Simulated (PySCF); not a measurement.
Al2Cl4H2, neutral, multiplicity 1. Atoms are numbered in the order given.

```xyz
8

Al     0.0000     0.0000     1.2821
Al     0.0000     0.0000    -1.2821
H     -1.1563     0.0000     0.0000
Cl     0.0000     1.8493     2.2559
Cl     0.0000    -1.8493     2.2559
H      1.1563     0.0000     0.0000
Cl     0.0000     1.8493    -2.2559
Cl     0.0000    -1.8493    -2.2559
```

Geometry: B3LYP-D3(BJ)/def2-SVP. The isomer is the one that the SMILES or the coordinates give; other isomers of the formula were not compared.

Method: TDA-CAM-B3LYP/def2-SVPD (PySCF 2.14.0).

Vertical excitations. The molecule is in vacuum. State labels are in the subgroup D2h.

Problem. Give excitation energies, oscillator strengths and character. (An estimate is asked for; the answer gives what the named calculation found.)

Solution. 
| state | symmetry | energy (eV) | λ (nm) | f | main pairs |
|---|---|---|---|---|---|
| S1 | B2g | 6.76 | 183 | 0.000 | HOMO→LUMO 92 % |
| S2 | B2u | 7.00 | 177 | 0.023 | HOMO−1→LUMO 88 % |
| S3 | B1g | 7.15 | 173 | 0.000 | HOMO−3→LUMO 81 % |
| S4 | B3g | 7.19 | 172 | 0.000 | HOMO−2→LUMO 82 % |
| S5 | Au | 7.21 | 172 | 0.000 | HOMO−4→LUMO 85 % |
| S6 | B1u | 7.39 | 168 | 0.166 | HOMO−5→LUMO 84 % |
| S7 | Ag | 7.48 | 166 | 0.000 | HOMO−6→LUMO 85 % |
| S8 | B3u | 7.51 | 165 | 0.073 | HOMO−7→LUMO 60 %, HOMO→LUMO+1 32 % |
| S9 | B1g | 7.83 | 158 | 0.000 | HOMO→LUMO+3 85 % |
| S10 | B1g | 7.92 | 157 | 0.000 | HOMO−1→LUMO+2 91 % |
| T1 | B2g | 6.34 | 195 | 0 | HOMO→LUMO 85 % |
| T2 | B2u | 6.69 | 185 | 0 | HOMO−1→LUMO 84 % |
| T3 | B3g | 6.85 | 181 | 0 | HOMO−2→LUMO 78 % |
| T4 | B1g | 6.87 | 180 | 0 | HOMO−3→LUMO 75 % |
Triplets are in the Tamm–Dancoff approximation.
